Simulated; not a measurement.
Species: the nickel ion Ni22+. Configuration: [He] 2s2 2p2.

Calculated with a radial shooting solver on a logarithmic mesh with Libxc functionals: scalar-relativistic Kohn-Sham, LDA (Slater exchange, Perdew-Wang correlation), spin-polarised, spherical densities, point nucleus; open shells are filled with parallel spins first.

Energy parts (Ry):
| part | energy |
|---|---|
| total | -2192.47975 |
| kinetic | 2231.47127 |
| electron-nucleus | -4600.99977 |
| Hartree | 231.93382 |
| exchange-correlation | -54.88506 |

Orbitals (lengths in bohr, moments of r in powers of bohr; <r^-3> diverges for s and p1/2):
1s up: occ. 1; eigenvalue (Ry) -697.1362
1s down: occ. 1; eigenvalue (Ry) -696.0954
2s up: occ. 1; eigenvalue (Ry) -150.1482
2s down: occ. 1; eigenvalue (Ry) -148.4948
2p up: occ. 2; eigenvalue (Ry) -143.3231; <r^-3> 745.2
2p down: occ. 0; eigenvalue (Ry) -141.3170; <r^-3> 738.1

The highest occupied level is 2p up at -1950.0 eV. Summed over all electrons, <r^2> = 0.2241 bohr^2, which gives a Langevin (diamagnetic) susceptibility term of -0.178 x 10^-6 cm^3/mol.

Run time: the calculation behind this took 0.06 s of wall time on one thread of Arm Neoverse V2. The host was shared with other jobs, which can slow a run.
